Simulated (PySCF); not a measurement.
## Distorted geometries of [Au(HCN)2]+

[Au(HCN)2]+ (singlet). PySCF 2.14.0, RKS BP86, Au def2-SVP with ECP60, N def2-SVP, C def2-SVP, H def2-SVP; non-relativistic Hamiltonian with scalar-relativistic core potentials where named; density fitting; no spin-orbit coupling. Relaxed geometry:

```xyz
7

Au    0.0000    0.0000    0.0000
N     0.0000    0.0000    1.9711
C     0.0000    0.0000    3.1313
H     0.0000    0.0000    4.2249
N     0.0000    0.0000   -1.9711
C     0.0000    0.0000   -3.1313
H     0.0000    0.0000   -4.2249
```

Problem. Order these distorted geometries by energy above the relaxed one, lowest first.
A.
```xyz
7

Au    0.0704    0.1460    0.0105
N    -0.2001    0.0787    1.9983
C    -0.0696    0.0694    3.0993
H     0.2114   -0.1441    4.1408
N     0.0831   -0.1975   -1.8364
C     0.0112   -0.2215   -3.1848
H    -0.1065    0.2690   -4.2277
```
B.
```xyz
7

Au    0.0019   -0.0179   -0.0538
N     0.0432   -0.0162    1.9561
C    -0.0615   -0.0155    3.2442
H     0.0183    0.0324    4.2981
N     0.0104   -0.0625   -2.0212
C    -0.0016    0.0419   -3.1678
H    -0.0107    0.0377   -4.2556
```
C.
```xyz
7

Au   -0.0361    0.0778    0.0465
N    -0.0081   -0.0660    1.9128
C     0.0991   -0.0236    3.1251
H    -0.0260    0.0630    4.3138
N     0.0430   -0.0881   -1.9923
C     0.0399    0.0351   -3.1350
H    -0.1117    0.0017   -4.2708
```

Solution. C (0.64 eV), B (0.90 eV), A (2.20 eV).

Problem. Which forces (eV/Å) act in the one that lies 2.20 eV up?

Solution. 
```
Au   -0.75  -0.85   1.46
N    -0.35   0.91  -7.63
C     1.19  -0.80   7.79
H    -0.36   0.33  -0.06
N    -0.38   0.12 -13.85
C     0.46   1.38  10.99
H     0.19  -1.11   1.30
```
Forces carry noise of the integration grid, about 0.01 to 0.03 eV/Å.

Timing: 4 timed runs behind this (inputs of 7 atoms) took 3.5 to 17 s of wall time each, on 2 threads of Arm Neoverse V1. The hosts were shared with other jobs, which can slow a run.
